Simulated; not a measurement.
Gas-phase electronic energies from the program, PBE0-D4/def2-TZVP geometries. CCSD(T)/CBS adds triple-zeta CCSD(T) − MP2 to the extrapolated MP2 energy (def2 sets, frozen cores). def2 core potentials past Kr. For Sb outer-core shells are correlated without core-valence functions, which leaves a few kJ/mol of doubt a bond. One conformer a species, not always the lowest.

`C[CH](C)[SbH2]` + `OC1(F)C=C1` → `COC1(F)C=C1` + `C[CH2][SbH2]`  (substitution at a C–C bond)

`C[CH](C)[SbH2]`:

```xyz
13

C    -0.341   -0.829    1.262
C    -0.085    0.367    0.359
C    -0.859    0.274   -0.942
Sb    2.066    0.595    0.058
H    -1.411   -0.926    1.477
H    -0.022   -1.761    0.786
H     0.182   -0.747    2.218
H    -0.371    1.283    0.888
H    -0.560   -0.607   -1.516
H    -0.705    1.149   -1.576
H    -1.935    0.187   -0.744
H     1.899    1.723   -1.218
H     2.143   -0.707   -1.052
```

`OC1(F)C=C1`:

Z-matrix (Å, degrees):
```
C
F 1 1.384
C 1 1.443 2 119.8
O 1 1.373 2 108.5 3 -146.5
C 1 1.453 2 118.4 3 62.2
H 3 1.078 1 148.0 2 -75.8
H 4 0.963 1 108.2 2 -48.1
H 5 1.079 1 149.3 2 73.0
```

`COC1(F)C=C1`:

Z-matrix (Å, degrees):
```
C
O 1 1.414
H 1 1.097 2 110.9
H 1 1.089 2 106.8 3 -118.8
H 1 1.093 2 111.3 3 121.9
C 2 1.364 1 113.8 3 -58.0
C 6 1.446 2 122.2 1 147.3
F 6 1.385 2 109.2 1 -67.0
C 6 1.457 2 125.3 1 81.8
H 7 1.078 6 147.7 2 68.7
H 9 1.078 6 149.3 2 -74.9
```

`C[CH2][SbH2]`:

```xyz
10

C    -0.973    0.054   -0.552
C    -0.262    0.110    0.786
Sb    1.891   -0.144    0.702
H    -2.053    0.189   -0.433
H    -0.812   -0.905   -1.050
H    -0.614    0.835   -1.227
H    -0.625   -0.667    1.464
H    -0.428    1.067    1.287
H     2.076    0.939   -0.610
H     1.801   -1.478   -0.367
```

```
         species  CCSD(T)/def2-TZVPP energy (Eh)
`C[CH](C)[SbH2]`                      -359.09377
    `OC1(F)C=C1`                      -290.68257
   `COC1(F)C=C1`                      -329.90688
  `C[CH2][SbH2]`                      -319.85335
```

Question: Work out ΔE.

Answer: ΔE = (-329.90688) + (-319.85335) − (-359.09377) − (-290.68257) = 0.01611 Eh = +42.3 kJ/mol. CCSD(T)/CBS gives +44.9 kJ/mol.

Largest T1 diagnostic among the species: 0.012.

The D4 term adds +4.4 kJ/mol with B3LYP and +2.3 kJ/mol with PBE0; it sums over pairs of atoms, weighted by their polarisabilities, and B3LYP, whose exchange is more repulsive, gets the larger term. In def2-TZVPP, CCSD(T) changes the Hartree–Fock value by +14.8 kJ/mol (the triples alone add +1.2 kJ/mol) and MP2 changes it by +21.3 kJ/mol.

B3LYP here is the variant with VWN-RPA as its local correlation; programs differ in this.

Wall times of runs on species here (8 to 13 atoms): PBE0-D4/def2-TZVPP single point (4 runs), 1.9 to 3.9 s each; PBE0-D4/def2-TZVP relaxation (4 runs), 11 to 27 s each; PBE0-D4/def2-TZVP vibrational analysis (3 runs), 89 s to 3 min each; CCSD(T)/def2-TZVPP single point (4 runs), 72 s to 3.7 min each. They ran on 2 to 4 threads of Arm Neoverse V2 (where recorded). Some hosts were shared with other jobs. The program was a development build.
